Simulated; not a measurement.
All-electron atom: Zn4+ in [Ar] 3d8. Method: scalar-relativistic Kohn-Sham, SCAN, spin-polarised, spherical densities, finite nucleus; open shells are filled with parallel spins first; meta-GGA in the generalised Kohn-Sham scheme; Fermi nuclear charge, rms radius 3.9283 fm; computed with a radial shooting solver on a logarithmic mesh with Libxc functionals.

Normalised radial functions P(r) = r R(r), r in bohr:

r	2p down	3p up
0.003642	0.0114	0.0044
0.004743	0.0185	0.0072
0.006127	0.0297	0.0115
0.007978	0.0482	0.0187
0.01031	0.0767	0.0297
0.01342	0.1228	0.0476
0.01733	0.1914	0.0741
0.02257	0.2979	0.1151
0.02916	0.4481	0.1727
0.03796	0.6643	0.2546
0.04904	0.9400	0.3572
0.06386	1.2865	0.4811
0.08249	1.6497	0.5995
0.1074	1.9840	0.6805
0.1387	2.1737	0.6635
0.1807	2.1297	0.4843
0.2334	1.8163	0.1237
0.3039	1.2874	-0.3986
0.3925	0.7424	-0.9098
0.5071	0.3287	-1.2438
0.6603	0.1022	-1.2671
0.8529	0.0218	-1.0071
1.111	0.0026	-0.6143
1.435	0.0002	-0.2890
1.868	0.0000	-0.0931
2.413	0.0000	-0.0202
3.142	0.0000	-0.0024
4.059	0.0000	-0.0001
5.285	0.0000	0.0000

2p down: eigenvalue -1079.6 eV, 0 radial nodes, <r> = 0.198 bohr, 90 % of the charge inside 0.324 bohr. 3p up: eigenvalue -152.93 eV, 1 radial node at r = 0.250 bohr, <r> = 0.695 bohr, 90 % of the charge inside 1.06 bohr.

Empty levels of this run are not shown, since the potential may be unsettled where no density lies.

Run time: the run behind this took 0.18 s on one thread (processor not recorded).
